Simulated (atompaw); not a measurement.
**erbium (Er): PAW (atompaw) pseudisation with PBE, scalar-relativistic reference atom.**

Input for atompaw 4.2.0.5:

```
Er 68
GGA-PBE scalarrelativistic loggrid 2001 logderivrange -4 5 226
6 6 5 4 0 0
6 0 1.75
6 1 0.25
5 2 0
4 3 12
0 0 0
c
c
c
c
c
v
c
c
c
v
v
c
c
v
v
3
2.80 2.40 2.45 1.40
y
0.2
n
n
y
0.25
n
y
0.45
n
custom rrkj gramschmidtortho sinc
4 1 ultrasoft
2.80
2.80
1.65
2.55
2.55
2.55
0.70
0.70
PWSCFOUT
UPFDX 0.0125d0 UPFXMIN -7.d0 UPFZMESH 68.d0
END
```

Command:

```bash
atompaw < Er.input > Er.log
```

The program printed (summary file):

```
[... start of the log left out ...]
         rc =    2.8048346615884769
        irc =         1508
   rc_shape =    2.4152843993151061
    rc_vloc =    2.4650379815562169
    rc_core =    1.4022407677819957
   Vloc: Non norm-conserving form with l= 4;e=   1.0000E+00
   Projector type: RRKJ pseudization + Gram-Schmidt ortho.
   Sinc^2 compensation charge shape zeroed at   2.4153E+00

 Number of basis functions     8
 No.   n  nodes  l      Energy         Cp coeff         Occ
  1    6    5    0   -0.2986030E+00  0.1000000E+01  0.1750000E+01
  2  999    6    0    0.2000000E+00  0.5587704E-02  0.0000000E+00
  3    5    3    1   -0.1969035E+01  0.1000000E+01  0.6000000E+01
  4    6    4    1   -0.9679010E-01  0.1122330E+01  0.2500000E+00
  5    5    2    2   -0.8769428E-01  0.1000000E+01  0.0000000E+00
  6  999    3    2    0.2500000E+00 -0.1049804E-01  0.0000000E+00
  7    4    0    3   -0.2596247E+00  0.1000000E+01  0.1200000E+02
  8  999    1    3    0.4500000E+00  0.3828403E-02  0.0000000E+00

 Eigenvalues of overlap operator (in the basis of projectors):
    1       -3.85535699E-01
    2        3.15837270E-01
    3        8.00527245E-01
    4        1.84409515E+00
    5        6.51214119E+00
    6        1.00464715E+01
    7        1.04013485E+01
    8        3.92206133E+01

The overlap operator has at least one negative eigenvalue!
It might be not positive definite...
Program is stopping.
This probably means that your projectors are too similar
or that your PAW basis is incomplete.
Advice: try to change your input parameters (f.i. : reference energies).
```

The run stopped because the overlap operator built from these waves and projectors is not positive definite.

The run took about 61 s on one core of a shared server CPU.
